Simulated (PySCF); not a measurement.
A GIAO shielding run with PySCF 2.14 (density fitting, non-relativistic, gas phase) on `C=C[C@@H](C)C1=C[SiH2]C[SiH2]1`, C7H14Si2:

```
$ OMP_NUM_THREADS=1 python probes_run.py task.json out

{"job": {"kind": "nmr", "xc": "PBE0", "basis": "pcSseg-1"}, "charge": 0, "multiplicity": 1}
C     -2.746863    -0.291917    -1.754556
C     -2.052762    -0.470918    -0.646719
C     -1.299976     0.610419     0.068016
C     -1.765611     0.707622     1.523894
C      0.175996     0.312780     0.004780
C      1.038081     1.132976    -0.604188
Si     2.861391     0.677431    -0.609900
C      2.749822    -0.989136     0.308528
Si     0.923765    -1.244586     0.780935
H     -2.827673     0.675181    -2.224165
H     -3.266722    -1.100189    -2.240871
H     -1.984809    -1.450675    -0.192808
H     -1.495295     1.568243    -0.430091
H     -2.813627     0.997919     1.564289
H     -1.176636     1.450220     2.058217
H     -1.650873    -0.251517     2.022795
H      0.685006     2.043840    -1.075302
H      3.662517     1.671028     0.119388
H      3.390512     0.541871    -1.973478
H      3.099955    -1.803344    -0.320980
H      3.385714    -0.998587     1.189832
H      0.369334    -2.477618     0.203725
H      0.734002    -1.284058     2.238739
```

Hardware: 1 thread of an Arm Neoverse N1, shared host. The job also computes population analyses, field gradients, ring-centre shieldings.

Question: How large is the calculation?

Answer: 84 electrons, 237 basis functions and 1271 auxiliary functions.

Question: How long does it take, and how much memory does it need?

Answer: 110 s of wall time, with 14 SCF cycles and 5 response iterations; peak memory 1 GiB. Times on a shared host scatter by some tens of per cent.
